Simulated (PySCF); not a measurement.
# A series of related compounds

GIAO PBE0/pcSseg-1 with x2c-TZVPall-2c (s decontracted) on the heavy atoms, X2C, PBE0-D3(BJ)/def2-SVP geometries, gas phase, PySCF. M is the heaviest atom of each compound, L the lightest kind of atom bonded to it; the spin change is spin–orbit less spin-free X2C; one conformer each, equivalent atoms averaged; a dash stands where the basis or a missing run makes a value unusable.

Known, with spin–orbit coupling:
```tsv
compound	M	σ(M), ppm	δ(M), ppm (reference)	L	σ(L), ppm	spin change at L, ppm	size of Vzz(M), au	ρ(M) less the first compound's, bohr⁻³
Sb(vinyl)3	Sb	3309	121 (SbMe3)	C	35.6	+5.2	4.07	–
```

Q: Fill in the table for: Sb(OMe)3; Sb(SiH3)3.

A: 
```
 compound   M  σ(M), ppm  δ(M), ppm (reference)   L  σ(L), ppm  spin change at L, ppm  size of Vzz(M), au  ρ(M) less the first compound's, bohr⁻³
 Sb(OMe)3  Sb       2800            631 (SbMe3)   O      242.1                   +4.5                4.75                                    +5.6
Sb(SiH3)3  Sb       4714          -1289 (SbMe3)  Si      465.7                  +36.1                2.30                                    +0.9
```

Timing: 6 timed runs behind this (inputs of 13 to 16 atoms) needed 64 s to 3.9 min of wall time each (median 2.6 min), on one thread of Arm Neoverse V1 or Arm Neoverse V2. The hosts were shared with other jobs, which can slow a run.
